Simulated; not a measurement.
Results of a calculation; reference values are marked as such.
Au IV, configuration [Xe] 4f14 5d8.

Level of theory: Dirac Kohn-Sham, HCTH/407, spin-unpolarised, spherical densities, finite nucleus; open shells fill j = l - 1/2 first; Fermi nuclear charge, rms radius 5.4371 fm (a radial shooting solver on a logarithmic mesh with Libxc functionals).

Energy parts (eV):
total: -518440.26
kinetic: 595083.49
electron-nucleus: -1302611.07
Hartree: 199305.72
exchange-correlation: -10218.41

Orbitals (lengths in bohr, moments of r in powers of bohr; r(90%) holds 90 % of the orbital's charge):
| orbital | occ. | eigenvalue (eV) | r(90%) | <r^2> | small-component weight |
|---|---|---|---|---|---|
| 1s1/2 | 2 | -80627.23 | 0.0309 | 0.0003937 | 8.99e-02 |
| 2s1/2 | 2 | -14257.40 | 0.110 | 0.005941 | 2.06e-02 |
| 2p1/2 | 2 | -13682.34 | 0.0967 | 0.004201 | 2.07e-02 |
| 2p3/2 | 4 | -11847.13 | 0.108 | 0.005388 | 1.84e-02 |
| 3s1/2 | 2 | -3395.141 | 0.270 | 0.03857 | 6.89e-03 |
| 3p1/2 | 2 | -3134.948 | 0.261 | 0.03514 | 6.84e-03 |
| 3p3/2 | 4 | -2729.663 | 0.283 | 0.04155 | 6.17e-03 |
| 3d3/2 | 4 | -2295.315 | 0.256 | 0.03184 | 6.06e-03 |
| 3d5/2 | 6 | -2208.026 | 0.262 | 0.03359 | 5.88e-03 |
| 4s1/2 | 2 | -766.4046 | 0.584 | 0.1870 | 2.34e-03 |
| 4p1/2 | 2 | -655.0687 | 0.594 | 0.1906 | 2.24e-03 |
| 4p3/2 | 4 | -557.6670 | 0.643 | 0.2232 | 1.99e-03 |
| 4d3/2 | 4 | -374.8112 | 0.674 | 0.2354 | 1.79e-03 |
| 4d5/2 | 6 | -356.6234 | 0.690 | 0.2470 | 1.72e-03 |
| 4f5/2 | 6 | -121.5437 | 0.791 | 0.2942 | 1.35e-03 |
| 4f7/2 | 8 | -117.6916 | 0.802 | 0.3026 | 1.32e-03 |
| 5s1/2 | 2 | -145.0033 | 1.32 | 0.9566 | 5.92e-04 |
| 5p1/2 | 2 | -108.5940 | 1.44 | 1.116 | 5.10e-04 |
| 5p3/2 | 4 | -91.7088 | 1.57 | 1.335 | 4.33e-04 |
| 5d3/2 | 4 | -42.1271 | 2.11 | 2.265 | 2.62e-04 |
| 5d5/2 | 4 | -40.2413 | 2.18 | 2.411 | 2.46e-04 |
| 6s1/2 | 0 | -33.2261 | 3.28 | 5.846 | 1.06e-04 |
| 6p1/2 | 0 | -25.2308 | 3.79 | 7.827 | 7.82e-05 |
| 6p3/2 | 0 | -23.1208 | 4.06 | 9.063 | 6.82e-05 |

The highest occupied level is 5d5/2 at -40.241 eV. For comparison, the ionisation energy in NIST's Atomic Spectra Database is 45 eV (theoretical). In exact Kohn-Sham theory the highest level is minus the ionisation energy, but local and semilocal functionals leave it too shallow, through self-interaction and a potential that decays too fast; potentials with the right tail come closer.

Beside tabulated values, note that spin-unpolarised runs miss the spin-polarisation part of the exchange energy of open shells.

The calculation behind this took 0.28 s (wall time) on one thread of Arm Neoverse N1. The host was shared with other jobs.
